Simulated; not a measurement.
Basis-set series for CH$_{6}$BGeNS. Total charge 0; spin multiplicity 1. The bonds changed during the relaxation, so this is another structure than the one it started from. The structure was optimised at the PBE0-D4/def2-TZVP level. It is one conformer, not always the lowest.

```xyz
11

B    -0.615    0.375    1.053
C    -0.793    1.265   -0.148
N    -0.915    1.923   -1.097
Ge    1.012   -0.789    0.443
S     0.773   -1.526   -1.672
H    -0.300    1.012    2.026
H    -1.578   -0.340    1.169
H    -0.714    2.208   -2.033
H     1.206   -2.009    1.365
H     2.351   -0.028    0.349
H    -0.426   -2.091   -1.455
```

```json
{"functional": "PBE0-D4", "basis": "def2-TZVPP", "functions": "267", "energy (Eh)": "-2596.02387", "HOMO (eV)": "-6.79", "LUMO (eV)": "-1.29"}
{"functional": "PBE0-D4", "basis": "def2-QZVPP", "functions": "510", "energy (Eh)": "-2596.08742", "HOMO (eV)": "-6.82", "LUMO (eV)": "-1.34"}
{"functional": "ωB97M-V", "basis": "def2-TZVPP", "functions": "267", "energy (Eh)": "-2596.36885", "HOMO (eV)": "-8.87", "LUMO (eV)": "0.70"}
{"functional": "ωB97M-V", "basis": "def2-QZVPP", "functions": "510", "energy (Eh)": "-2596.43021", "HOMO (eV)": "-8.90", "LUMO (eV)": "0.58"}
```

Problem. Give the rows for def2-SVP. (Estimate.)

Solution. The program gave:
```csv
functional,basis,functions,energy (Eh),HOMO (eV),LUMO (eV)
PBE0-D4,def2-SVP,122,-2595.48730,-6.64,-1.15
ωB97M-V,def2-SVP,122,-2595.82646,-8.68,0.93
```

Positive LUMOs are unbound and depend on the basis. Scalar relativity is left out up to krypton.

Wall-clock times of runs on this molecule (11 atoms): PBE0-D4/def2-SVP single point, 1.4 s; wB97M-V/def2-SVP single point, 5.5 s; B97M-V/def2-TZVPP single point, 10 s; wB97M-V/def2-TZVPP single point, 14 s; wB97M-V/def2-QZVPP single point, 26 s; PBE0-D4/def2-TZVP vibrational analysis, 3.1 min. They ran on 4 threads of Arm Neoverse V2. The hosts were shared, and the program was a development build.
